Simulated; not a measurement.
Calculated with an electronic-structure code (gas phase, PBE0-D4/def2-TZVP geometries, no zero-point term in ΔE). CBS: MP2 limit from def2 TZ/QZ plus the TZ coupled-cluster correction, frozen cores. DFT in def2-TZVPP. B3LYP here is the variant with VWN-RPA as its local correlation; programs differ in this. One conformer a species, not always the lowest.

Reaction (isomerisation): `B[SiH2][SiH](C)F` → `B[Si](C)(F)[SiH3]`

`B[SiH2][SiH](C)F`:

```xyz
13

B     1.009   -1.312   -2.201
Si   -0.223   -1.236   -0.641
Si    0.326    0.786    0.448
C    -0.890    1.229    1.783
F     0.342    1.969   -0.645
H     2.125   -1.723   -2.073
H     0.692   -0.869   -3.263
H    -1.674   -1.197   -0.979
H     0.004   -2.303    0.376
H     1.703    0.703    1.008
H    -0.618    2.180    2.248
H    -0.894    0.457    2.557
H    -1.902    1.316    1.382
```

`B[Si](C)(F)[SiH3]`:

```xyz
13

B     1.542    1.074    0.881
Si    0.505   -0.061   -0.383
C    -0.648    0.881   -1.515
F     1.448   -0.988   -1.313
Si   -0.748   -1.505    1.007
H     2.709    0.929    1.094
H     0.955    1.885    1.539
H    -1.331    1.497   -0.924
H    -0.088    1.538   -2.184
H    -1.240    0.195   -2.124
H    -1.745   -0.709    1.775
H     0.116   -2.235    1.974
H    -1.477   -2.501    0.174
```

Is it downhill or uphill in electronic energy at CCSD(T)/CBS, and by how much? (An estimate is asked.)

The program gave: Uphill: ΔE = +9.5 kJ/mol.

What do these levels give: PBE0-D4, B2PLYP, PBE, r2SCAN, B3LYP, MP2/def2-TZVPP, CCSD(T)/def2-TZVPP, HF/def2-QZVPP, MP2/def2-QZVPP, HF/CBS(def2), MP2/CBS(def2), CCSD/CBS(def2)? (An estimate is asked.)

The calculation gave: PBE0-D4 9.1, B2PLYP 9.6, PBE 9.7, r2SCAN 10.2, B3LYP 9.4, MP2/def2-TZVPP 10.1, CCSD(T)/def2-TZVPP 9.2, HF/def2-QZVPP 9.3, MP2/def2-QZVPP 10.3, HF/CBS(def2) 9.3, MP2/CBS(def2) 10.4, CCSD/CBS(def2) 9.4 kJ/mol.

Largest T1 diagnostic among the species: 0.013.

Wall-clock times of runs on species here (13 atoms): PBE0-D4/def2-TZVPP single point (2 runs), 3.1 to 3.5 s each; MP2/def2-QZVPP single point (2 runs), 23 to 28 s each; PBE0-D4/def2-TZVP relaxation (2 runs), 47 s to 1.9 min each; PBE0-D4/def2-TZVP vibrational analysis, 2.6 min; CCSD(T)/def2-TZVPP single point (2 runs), 2.8 to 3.9 min each. They ran on 4 threads of AMD EPYC 7B13 or Arm Neoverse V2. The hosts were shared, and the program was a development build.
